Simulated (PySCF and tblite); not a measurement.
The numbers below are computed, except where a source is named.
C₆H₁₁Br, numbered as in [Br:1][CH:2]1[CH2:3][CH2:4][CH2:5][CH2:6][CH2:7]1.

Conformers came from 90 starts (ETKDG and KDG, MMFF94s, GFN2-xTB); geometries are PBE0-D3(BJ)/def2-SVP. Free energies are B3LYP-D3(BJ)/def2-TZVP (IEF-PCM, chloroform) single points with GFN2-xTB rigid-rotor and vibrational terms (modes under about 100 cm⁻¹ blended into free rotors). Symmetry numbers and mirror images are counted. Conformers within 3 kcal/mol (GFN2-xTB free energy) were kept, 8 at most. GIAO shieldings: WP04/pcSseg-1 (IEF-PCM, chloroform). Shifts are against TMS (¹H), TMS (¹³C) at the same level; of two unlike H on one atom, a is the less shielded. (PySCF 2.14, tblite 0.8.)

Question: What shifts does this protocol give at 298.15 K under fast conformational exchange?

Answer: ¹H: 3.94 (H2, 1H), 1.86 (H3a/H7a, 2H), 1.63 (H4a/H6a, 2H), 1.61 (H3b/H7b, 2H), 1.31 (H5a, 1H), 1.27 (H4b/H6b, 2H), 1.23 (H5b, 1H) ppm. ¹³C: 69.9 (C2), 41.3 (C3/C7), 30.1 (C4/C6), 29.2 (C5) ppm.

Question: How do the conformers differ?

Answer: The 6-ring runs over atoms 2–3–4–5–6–7.
```csv
conformer,shape,weight %
1,6-ring chair (all substituents equatorial),71.9
2,6-ring chair (Br1 axial),28.1
```

| signal | 1 | 2 | average |
| --- | --- | --- | --- |
| H2 | 3.76 | 4.41 | 3.94 |
| H3a/H7a | 1.93 | 1.66 | 1.86 |
| H3b/H7b | 1.53 | 1.80 | 1.61 |
| H4a/H6a | 1.58 | 1.77 | 1.63 |
| H4b/H6b | 1.25 | 1.32 | 1.27 |
| H5a | 1.37 | 1.14 | 1.31 |
| H5b | 1.12 | 1.51 | 1.23 |
| C2 | 69.2 | 71.7 | 69.9 |
| C3/C7 | 42.2 | 39.0 | 41.3 |
| C4/C6 | 32.0 | 25.5 | 30.1 |
| C5 | 29.0 | 29.8 | 29.2 |

Question: Which signal moves most, for its nucleus, between 220 and 380 K through the change of populations alone?

Answer: H2: 3.92 ppm at 220 K, 3.93 ppm at 260 K, 3.94 ppm at 298.15 K, 3.95 ppm at 340 K, 3.95 ppm at 380 K. Exchange is taken as fast throughout; ring flips and hindered rotations can be slow on the NMR time scale at the lower temperatures.

Spin–orbit effects of the heavy atoms on shieldings are missing. At a carbon that bears Br the missing effect is some 10 ppm, beside I tens of ppm. Shifts are unscaled: against experiment ¹³C can be off by 15 ppm or more and ¹H by 0.8 ppm.

Cost: the calculation behind this (18 atoms in its input) took 4.3 min on one thread of Arm Neoverse V2. The host was shared with other jobs, which can slow a run.
